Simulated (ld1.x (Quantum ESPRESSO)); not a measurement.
# germanium (Ge): RRKJ pseudisation with PBE, scalar-relativistic reference atom.

germanium, norm-conserving RRKJ (Kleinman–Bylander form), made with ld1.x (Quantum ESPRESSO) 7.5 (PBE, scalar-relativistic). Core [Ar] 3d10, reference 4s2 4p2. Waves: 4s (bound): rc 1.85 bohr; 4p (bound): rc 1.65 bohr; 4d channel at 0.05 Ry: rc 1.50 bohr. Local part: all-electron potential smoothed inside 1.75 bohr (lloc = -1). Core correction: a·sin(br)/r model core inside 1.50 bohr. rho0 = 0.01.

All-electron outer shells of the reference configuration (PBE, scalar-relativistic, ld1.x):

```
shell  level (eV)  outermost node (bohr)  outermost maximum (bohr)
   3p     -115.62                   0.23                      0.54
   3d      -29.31                      –                      0.50
   4s      -11.73                   0.77                      1.75
   4p       -3.90                   0.82                      2.22
```

Is a potential produced?

No. ld1.x (Quantum ESPRESSO) 7.5 stopped with "compute_chi: n is too large": the Bessel-function wave could not be built (negative determinant in compute_phi), and the routine for χ then failed on it.

Cost: the calculation behind this lasted 0.12 s of wall time on one thread (processor not recorded).
